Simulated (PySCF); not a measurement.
Geometry (Å), X unknown:
```json
{"atom": "X1", "x": "0.00", "y": "-0.03", "z": "0.00"}
{"atom": "C2", "x": "-0.06", "y": "-0.06", "z": "1.94"}
{"atom": "S3", "x": "-0.06", "y": "-0.02", "z": "3.48"}
{"atom": "C4", "x": "1.83", "y": "-0.07", "z": "-0.62"}
{"atom": "S5", "x": "3.30", "y": "-0.03", "z": "-1.08"}
{"atom": "C6", "x": "-0.91", "y": "1.53", "z": "-0.70"}
{"atom": "S7", "x": "-1.57", "y": "2.82", "z": "-1.24"}
{"atom": "C8", "x": "-0.94", "y": "-1.65", "z": "-0.70"}
{"atom": "O9", "x": "-1.46", "y": "-2.57", "z": "-1.12"}
```

Total charge 0, multiplicity 1, PBE0-D3(BJ)/def2-SVP geometry.

GIAO shieldings of the other atoms, PBE0, x2c-TZVPall-2c with free s on X and pcSseg-1 elsewhere, two-component X2C with screened spin–orbit coupling, gas phase (PySCF).

```csv
atoms,spin-free (ppm),with spin–orbit (ppm)
S3/S5/S7,78.7,96.5
O9,-94.1,-96.5
C2/C4/C6,-155.1,-131.8
C8,-20.2,-4.6
```

The difference holds spin–orbit coupling and the nuclei's own spin-dependent field terms, which count from fluorine on.

Q: What is X, and roughly what is its own shielding with spin–orbit coupling?

A: X is platinum (Pt); σ = 7339 ppm at X1. The compound is `[O+]#[C-]->[Pt](<-[C-]#[S+])(<-[C-]#[S+])<-[C-]#[S+]`, C4OPtS3.

Of two timed runs behind this (inputs of 9 atoms), the shorter took 7.1 min of wall time and the longer 29 min, on one thread of Arm Neoverse N1. The hosts were shared with other jobs, which can slow a run.
